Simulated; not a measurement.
Consider the ligand exchange at a B–C bond: `B/C=C(\F)[SiH3]` + `BNCC` → `BN(B)CC` + `C=C(F)[SiH3]`.

Gas-phase electronic energies from the program, PBE0-D4/def2-TZVP geometries. CBS: MP2 limit from def2 TZ/QZ plus the TZ coupled-cluster correction, frozen cores. DFT in def2-TZVPP. B3LYP here is the variant with VWN-RPA as its local correlation; programs differ in this. One conformer a species, not always the lowest.

`B/C=C(\F)[SiH3]`:

Z-matrix (Å, degrees):
```
Si
C 1 1.889
H 1 1.484 2 108.9
H 1 1.484 2 108.9 3 -119.2
H 1 1.482 2 107.8 3 120.4
C 2 1.341 1 127.1 3 -120.4
F 2 1.342 1 112.6 3 59.6
B 6 1.534 2 124.8 1 -180.0
H 6 1.087 2 114.0 1 0.0
H 8 1.196 6 119.7 2 180.0
H 8 1.193 6 120.7 2 -0.0
```

`BNCC`:

Z-matrix (Å, degrees):
```
C
N 1 1.448
C 1 1.517 2 112.7
H 1 1.092 2 107.3 3 -121.6
H 1 1.097 2 109.8 3 122.5
B 2 1.383 1 127.1 3 117.0
H 2 1.009 1 113.6 3 -61.7
H 3 1.094 1 111.1 2 59.7
H 3 1.092 1 110.7 2 -60.3
H 3 1.093 1 110.7 2 179.3
H 6 1.197 2 118.9 1 -179.2
H 6 1.199 2 118.9 1 0.9
```

`BN(B)CC`:

Z-matrix (Å, degrees):
```
C
C 1 1.515
N 1 1.468 2 111.8
H 1 1.092 2 110.1 3 -120.8
H 1 1.092 2 110.1 3 120.8
H 2 1.092 1 110.8 3 180.0
H 2 1.093 1 110.7 3 -59.9
H 2 1.093 1 110.7 3 59.9
B 3 1.418 1 119.5 2 -89.6
B 3 1.418 1 119.5 2 89.0
H 9 1.199 3 119.1 1 -1.6
H 9 1.193 3 119.2 1 178.6
H 10 1.199 3 119.1 1 1.7
H 10 1.193 3 119.2 1 -178.6
```

`C=C(F)[SiH3]`:

```xyz
9

C    -0.769   -0.342   -1.332
C     0.209   -0.462   -0.449
F     1.199   -1.355   -0.681
Si    0.397    0.497    1.154
H    -0.795   -0.942   -2.235
H    -1.566    0.368   -1.157
H    -0.757    1.423    1.260
H     0.412   -0.444    2.303
H     1.671    1.258    1.137
```

CCSD(T)/CBS gives -74.0 kJ/mol.

Problem. Another level gave -63.4 kJ/mol. Which?
A. SCS-MP2/def2-TZVPP
B. PBE/def2-TZVPP
C. r2SCAN/def2-TZVPP
D. B3LYP-D4/def2-TZVPP

Solution. C. r2SCAN -63.4, SCS-MP2/def2-TZVPP -75.1, B3LYP-D4 -67.7, PBE -57.7 kJ/mol.

Largest T1 diagnostic among the species: 0.013.

From PBE to PBE0 (25 % exact exchange), in def2-TZVPP and without D4, ΔE moves by −5.3 kJ/mol. The D4 term adds −3.7 kJ/mol with B3LYP and −1.9 kJ/mol with PBE0; it sums over pairs of atoms, weighted by their polarisabilities, and B3LYP, whose exchange is more repulsive, gets the larger term.

CCSD(T)/CBS has its own doubt, a few kJ/mol and more with outer-core shells, so smaller differences from it don't rank the levels.

Wall times of runs on species here (9 to 14 atoms): PBE0-D4/def2-TZVPP single point (4 runs), 2.3 to 3.3 s each; B3LYP-D4/def2-TZVPP single point (4 runs), 3.5 to 6 s each; PBE0-D4/def2-TZVP relaxation (4 runs), 17 to 28 s each; CCSD(T)/def2-TZVPP single point (4 runs), 56 s to 2.6 min each; PBE0-D4/def2-TZVP vibrational analysis (3 runs), 94 s to 2.9 min each. They ran on 2 to 4 threads of various AMD EPYC, Arm Neoverse and Intel Xeon processors (where recorded). Some hosts were shared, so the times are rough. The program was a development build.
